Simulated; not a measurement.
A set of 12 reactions (group exchange), with CCSD(T)/CBS values in kJ/mol:

```csv
reaction,ΔE
`N[SiH2]C(=O)O` + CH₄ → `CC(=O)[SiH2]N` + H₂O,54.0
`[CH3][In]([OH])[Cl]` + `NCCN` → `CC(N)CN` + `[OH][InH][Cl]`,14.3
`CBS[SiH3]` + `C=C[SiH](F)F` → `F[SiH](F)/C=C\[SiH3]` + `CBS`,61.9
`[BH2][SbH][SiH3]` + CH₄ → `[BH2][SbH][CH3]` + SiH₄,75.0
`[CH3][SnH2][GaH2]` + `F[SiH3]` → `[CH3][SnH2][SiH2]F` + `[GaH3]`,41.2
`[SiH3]OC[SiH2]S` + CH₄ → `CCO[SiH3]` + `[SiH3]S`,26.1
`C=C[CH2][AlH][Cl]` + `C[SiH](C)Br` → `C[SiH](C)[AlH][Cl]` + `C=CCBr`,168.5
`OC[CH2][SnH3]` + `C=COC` → `C=[CH][SnH3]` + `COCCO`,18.8
`PP` + `[AlH2][SiH3]` → `[AlH2][SiH2]P` + PH₃,-22.0
`FC[TeH]` + `C[CH2][AlH2]` → `[AlH2][CH2]C[TeH]` + `CF`,-12.2
`[BH2][SbH][SiH3]` + `CCOC(F)F` → `BCOC(F)F` + `[CH3][SbH][SiH3]`,17.4
`N[SiH2]C(F)[TeH]` + `C#CS` → `SC#C[TeH]` + `N[SiH2]CF`,-2.1
```

Gas-phase electronic energies from the program, PBE0-D4/def2-TZVP geometries. CCSD(T)/CBS adds triple-zeta CCSD(T) − MP2 to the extrapolated MP2 energy (def2 sets, frozen cores). This one scheme is used for every species. Functionals use def2-TZVPP. Elements past krypton have def2 core potentials. For Br, Ga, In, Sb, Sn, Te outer-core shells are correlated without core-valence functions, which leaves a few kJ/mol of doubt a bond. Scalar relativity is left out up to krypton. Each species was taken in one conformer, which may not be the lowest.

Task: Give the mean, mean absolute and largest difference (level minus CCSD(T)/CBS, kJ/mol) for: PBE-D4, r2SCAN-D4, PBE0-D4, ωB97M-V, B2PLYP, PBE, r2SCAN, PBE0, CCSD/def2-TZVPP, CCSD(T)/def2-TZVPP, HF/def2-QZVPP, MP2/def2-QZVPP, HF/CBS(def2), CCSD/CBS(def2). (An estimate is asked.)

Result: The calculation gave: 
```json
{"level": "PBE-D4", "mean": "0.9", "mean absolute": "6.5", "largest": "14.3"}
{"level": "r2SCAN-D4", "mean": "2.6", "mean absolute": "6.2", "largest": "17.7"}
{"level": "PBE0-D4", "mean": "0.7", "mean absolute": "4.6", "largest": "10.2"}
{"level": "ωB97M-V", "mean": "0.8", "mean absolute": "4.7", "largest": "11.5"}
{"level": "B2PLYP", "mean": "0.0", "mean absolute": "3.9", "largest": "14.1"}
{"level": "PBE", "mean": "0.9", "mean absolute": "6.8", "largest": "16.9"}
{"level": "r2SCAN", "mean": "2.7", "mean absolute": "6.1", "largest": "18.4"}
{"level": "PBE0", "mean": "0.7", "mean absolute": "5.2", "largest": "12.6"}
{"level": "CCSD/def2-TZVPP", "mean": "-2.4", "mean absolute": "3.6", "largest": "-9.2"}
{"level": "CCSD(T)/def2-TZVPP", "mean": "-1.7", "mean absolute": "3.1", "largest": "-7.0"}
{"level": "HF/def2-QZVPP", "mean": "-3.8", "mean absolute": "8.0", "largest": "-21.2"}
{"level": "MP2/def2-QZVPP", "mean": "2.4", "mean absolute": "3.8", "largest": "15.4"}
{"level": "HF/CBS(def2)", "mean": "-3.8", "mean absolute": "7.9", "largest": "-21.2"}
{"level": "CCSD/CBS(def2)", "mean": "-0.7", "mean absolute": "1.0", "largest": "-2.3"}
```

The largest T1 diagnostic in the set is 0.015, for `[OH][InH][Cl]` (customary mark 0.02).

CCSD(T)/CBS is a level of theory with its own doubt, and the functionals carry their triple-zeta basis error, so these figures describe this set and don't rank the functionals.

Wall-clock times of runs on species here (3 to 15 atoms): PBE-D4/def2-TZVPP single point (45 runs), 0.25 to 4.8 s each on 2 to 4 threads, plus one NVIDIA H100 GPU for one of the runs; r2SCAN-D4/def2-TZVPP single point (45 runs), 0.45 to 9.5 s each on 2 to 4 threads, plus one NVIDIA H100 GPU for one of the runs; wB97M-V/def2-TZVPP single point (45 runs), 0.55 to 24 s each on 2 to 4 threads, plus one NVIDIA H100 GPU for one of the runs; CCSD(T)/def2-QZVPP single point (10 runs), 1.4 s to 2.2 min each on 2 threads, plus one NVIDIA H100 GPU for one of the runs; MP2/def2-QZVPP single point (35 runs), 3.5 to 54 s each on 2 to 4 threads, plus one NVIDIA H100 GPU for 3 of the runs; CCSD(T)/def2-TZVPP single point (45 runs), 0.3 s to 9.9 min each on 2 to 4 threads, plus one NVIDIA H100 GPU for 3 of the runs. They ran on various AMD EPYC, Arm Neoverse and Intel Xeon processors (where recorded). Some hosts and some GPUs were shared, so the times are rough. The program was a development build.
